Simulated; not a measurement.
Results of a calculation; reference values are marked as such.
Bk, 97 electrons, occupied as [Rn] 5f7 7s2 7p2 (not the ground configuration). Code: a radial shooting solver on a logarithmic mesh with Libxc functionals. Model: scalar-relativistic Kohn-Sham, BLYP, spin-polarised, spherical densities, point nucleus; open shells are filled with parallel spins first (spin-orbit coupling, left out, can overturn this in heavy ions).

Local quantities along the radius. ELF = 1/(1 + alpha^2) is the electron localisation function; alpha = (tau - tau_W)/tau_unif compares the Pauli kinetic energy density with that of the uniform gas (summed over spins). tau is taken from the large components.

r (bohr),ELF,alpha
0.001178,1.000,0.02179
0.001635,0.999,0.02734
0.002269,0.999,0.03650
0.00315,0.997,0.05293
0.004373,0.993,0.08544
0.006071,0.976,0.1578
0.008428,0.898,0.3370
0.01179,0.617,0.7874
0.01637,0.348,1.369
0.02273,0.435,1.139
0.03155,0.699,0.6556
0.0438,0.710,0.6393
0.0608,0.406,1.208
0.0844,0.461,1.082
0.1172,0.703,0.6498
0.1626,0.404,1.216
0.2276,0.498,1.004
0.3159,0.703,0.6501
0.4386,0.333,1.416
0.6088,0.568,0.8728
0.8452,0.552,0.9003
1.173,0.468,1.067
1.629,0.538,0.9261
2.261,0.198,2.012
3.139,0.347,1.372
4.392,0.750,0.5771
6.097,0.559,0.8879
8.464,0.154,2.343
11.75,0.007,11.57

On this mesh the ELF has minima near r = 0.019, 0.072, 0.19, 0.44, 1.00, 2.7 bohr, which separate the shells, and maxima near 0.037 (0.75), 0.12 (0.70), 0.32 (0.70), 0.71 (0.64), 1.4 (0.54), 4.4 (0.75).

Self-consistent cycle (total energy in hartree, residual of the potential): 1: -32078.26826, 1e+01; 2: -32079.76259, 6e+00; 3: -32078.82389, 1e+00; 4: -32078.46532, 2e-01; 5: -32078.47545, 2e-02; 6: -32078.48207, 7e-04; 7: -32078.48216, 5e-04; 8: -32078.48219, 2e-04; 9: -32078.48219, 5e-06; 10: -32078.48219, 3e-06; 11: -32078.48219, 8e-07; 12: -32078.48219, 4e-08; 13: -32078.48219, 2e-08; 14: -32078.48219, 4e-09.

The calculation behind this took 0.5 s (wall time) on one thread (processor not recorded).
